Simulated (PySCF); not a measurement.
Correlation energy of Ac²⁺ (actinium, charge +2)

[Rn] 5f1, 2F determinant (an excited configuration). All numbers are calculated (PySCF 2.14, the spin-free X2C one-electron Hamiltonian (Gaussian nucleus), in cc-pVDZ-X2C (9s8p6d4f1g, 100 functions)). Frozen: [Kr] 4d10 4f14; 27 electrons correlated.

```csv
level,correlation energy (mhartree)
CCSD,-443.51
(T),-9.76
CCSD(T),-453.27
```

Diagnostics: T1 = 0.0039, D1 = 0.0194, largest double amplitude 0.023.

Spin-orbit coupling, absent here, splits the open shell strongly.

Cost of the coupled-cluster step: of the order of 70 core-seconds, for 27 correlated electrons.

Iterations:

```
CC2 = 0
CCSD nocc = (np.int64(14), np.int64(13)), nmo = (70, 70)
frozen orbitals [[0, 1, 2, 3, 4, 5, 6, 7, 8, 9, 10, 11, 12, 13, 14, 15, 16, 17, 18, 19, 20, 21, 22, 23, 24, 25, 26, 27, 28, 29], [0, 1, 2, 3, 4, 5, 6, 7, 8, 9, 10, 11, 12, 13, 14, 15, 16, 17, 18, 19, 20, 21, 22, 23, 24, 25, 26, 27, 28, 29]]
max_cycle = 100
direct = 0
conv_tol = 1e-08
conv_tol_normt = 1e-06
diis_space = 8
diis_start_cycle = 0
Init t2, MP2 energy = -0.466314095145043
Init E_corr(UCCSD) = -0.466314095145627
cycle = 1  E_corr(UCCSD) = -0.431819494941048  dE = 0.0344946002  norm(t1,t2) = 0.0563699
cycle = 2  E_corr(UCCSD) = -0.443584997797445  dE = -0.0117655029  norm(t1,t2) = 0.013688
cycle = 3  E_corr(UCCSD) = -0.442906097336198  dE = 0.000678900461  norm(t1,t2) = 0.00447178
cycle = 4  E_corr(UCCSD) = -0.443537548636983  dE = -0.000631451301  norm(t1,t2) = 0.00165279
cycle = 5  E_corr(UCCSD) = -0.443526617641955  dE = 1.0930995e-05  norm(t1,t2) = 0.00026852
cycle = 6  E_corr(UCCSD) = -0.44350495460902  dE = 2.16630329e-05  norm(t1,t2) = 5.58692e-05
cycle = 7  E_corr(UCCSD) = -0.443507549015407  dE = -2.59440639e-06  norm(t1,t2) = 1.4404e-05
cycle = 8  E_corr(UCCSD) = -0.443507687776978  dE = -1.38761571e-07  norm(t1,t2) = 2.51683e-06
cycle = 9  E_corr(UCCSD) = -0.443507602967452  dE = 8.48095261e-08  norm(t1,t2) = 6.53329e-07
cycle = 10  E_corr(UCCSD) = -0.443507614103782  dE = -1.11363292e-08  norm(t1,t2) = 1.75957e-07
cycle = 11  E_corr(UCCSD) = -0.443507613877527  dE = 2.26254959e-10  norm(t1,t2) = 1.1926e-07
UCCSD converged
E(UCCSD) = -25701.08388083926  E_corr = -0.4435076138775266
UCCSD(T) correction = -0.00976180510838957
```

This basis was not built for core-valence correlation, so the inner-shell part is incomplete.
